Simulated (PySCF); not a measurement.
Structure from NMR data

Molecular formula: C2H7F3O2Si3. Simulated spectra:

1H NMR (400 MHz, computed): δ 5.79 (t, 2H), 5.11 (s, 3H), 4.47 (t, 2H).

13C{1H} NMR (computed): δ 230.9 (C), 124.0 (C).

Computed data (PySCF): coordinates at the GFN2-xTB level, shieldings: GIAO PBE0/pcSseg-1. One averaged value for each set of equivalent atoms, single conformer, non-relativistic Hamiltonian, no solvent model.

Shifts are taken against calculated references (same method and geometry level): TMS for 1H (σref 31.72), 13C (σref 186.93).

Question: Deduce the structure.

Answer: 
The formula gives 1 degree of unsaturation (no ring in the answer). 2 carbon signals for 2 carbons: no two carbons are equivalent. Carbon types of the structure: 2 × C, leaving 7 H on heteroatoms. δC 230.9: carbonyl carbon. δC 124.0: CF3 carbon; 3 electronegative neighbours deshield it. δH 5.79: hydrogen on a silicon bonded to O, Si. δH 5.11: hydrogen on a silicon bonded to O. δH 4.47: hydrogen on a silicon bonded to C, Si.

The compound is `O([SiH2][SiH2]C(=O)C(F)(F)F)[SiH3]`.

This is the structure that produced the data.

Splittings by 19F in the carbon and heteronuclear signals aren't shown, as no couplings were computed. Shifts are as computed. Against solution values, carbons near 30 ppm lie about +3 ppm off and those near 130 ppm about +5 ppm. Of 1309 compounds with measured shifts, 239 miss one by over three times the rms of a fit or turn the order of signals round; such compounds aren't used in these exercises. No couplings were computed; multiplicities are counted from neighbouring protons, with m where these are inequivalent, close in shift, in a saturated or five-membered ring or joined by F or P, and br s for small geminal =CH2 splittings.

The PBE0/pcSseg-1 NMR shielding run behind this (17 atoms in its input) took 89 s of wall time on one thread of Arm Neoverse N1, with a peak memory of 1 GiB. The host was shared, so the time is rough.
